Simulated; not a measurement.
The numbers below are computed, except where a source is named.
Sg, configuration [Hg] 5f14 6p4 6d4 7s2 7d2 (not the ground configuration).

Code: a radial shooting solver on a logarithmic mesh with Libxc functionals. Model: Dirac Kohn-Sham, SOGGA, spin-unpolarised, spherical densities, point nucleus; open shells fill j = l - 1/2 first.

Energy parts (eV):
part                       energy
total                 -1110633.82
kinetic                1519127.15
electron-nucleus      -3014366.71
Hartree                 401455.79
exchange-correlation    -16850.05

Orbitals (lengths in bohr, moments of r in powers of bohr; r(max) is where P^2 peaks):
1s1/2: occ. 2; eigenvalue (eV) -165905.2; r(max) 0.006026
2s1/2: occ. 2; eigenvalue (eV) -32841.81; r(max) 0.03828
2p1/2: occ. 2; eigenvalue (eV) -31770.83; r(max) 0.02593
2p3/2: occ. 4; eigenvalue (eV) -23778.36; r(max) 0.03693
3s1/2: occ. 2; eigenvalue (eV) -8661.146; r(max) 0.1095
3p1/2: occ. 2; eigenvalue (eV) -8182.498; r(max) 0.1004
3p3/2: occ. 4; eigenvalue (eV) -6273.641; r(max) 0.1219
3d3/2: occ. 4; eigenvalue (eV) -5575.819; r(max) 0.09255
3d5/2: occ. 6; eigenvalue (eV) -5229.166; r(max) 0.09794
4s1/2: occ. 2; eigenvalue (eV) -2399.667; r(max) 0.2425
4p1/2: occ. 2; eigenvalue (eV) -2177.156; r(max) 0.2376
4p3/2: occ. 4; eigenvalue (eV) -1645.510; r(max) 0.2775
4d3/2: occ. 4; eigenvalue (eV) -1312.102; r(max) 0.2636
4d5/2: occ. 6; eigenvalue (eV) -1221.863; r(max) 0.2742
4f5/2: occ. 6; eigenvalue (eV) -782.7548; r(max) 0.2262
4f7/2: occ. 8; eigenvalue (eV) -756.8611; r(max) 0.2307
5s1/2: occ. 2; eigenvalue (eV) -593.8085; r(max) 0.4877
5p1/2: occ. 2; eigenvalue (eV) -499.2648; r(max) 0.4955
5p3/2: occ. 4; eigenvalue (eV) -354.0975; r(max) 0.5728
5d3/2: occ. 4; eigenvalue (eV) -220.2302; r(max) 0.5986
5d5/2: occ. 6; eigenvalue (eV) -199.2273; r(max) 0.6216
5f5/2: occ. 6; eigenvalue (eV) -46.7299; r(max) 0.6975
5f7/2: occ. 8; eigenvalue (eV) -42.9848; r(max) 0.7119
6s1/2: occ. 2; eigenvalue (eV) -105.6948; r(max) 0.9961
6p1/2: occ. 2; eigenvalue (eV) -74.9895; r(max) 1.062
6p3/2: occ. 2; eigenvalue (eV) -48.7782; r(max) 1.265
6d3/2: occ. 4; eigenvalue (eV) -15.8050; r(max) 1.587
6d5/2: occ. 0; eigenvalue (eV) -13.8252; r(max) 1.676
7s1/2: occ. 2; eigenvalue (eV) -15.2869; r(max) 2.325
7d3/2: occ. 2; eigenvalue (eV) -1.1703; r(max) 6.459
7d5/2: occ. 0; eigenvalue (eV) -1.0825; r(max) 6.748

The highest occupied level is 7d3/2 at -1.170 eV. The configuration is held as typed, so some empty levels lie below it. Summed over all electrons, <r^2> = 188.5 bohr^2, which gives a Langevin (diamagnetic) susceptibility term of -149 x 10^-6 cm^3/mol. The density falls to 0.001 e/bohr^3 at r = 5.02 bohr.

The calculation behind this needed 0.2 s of wall time on one thread (processor not recorded).
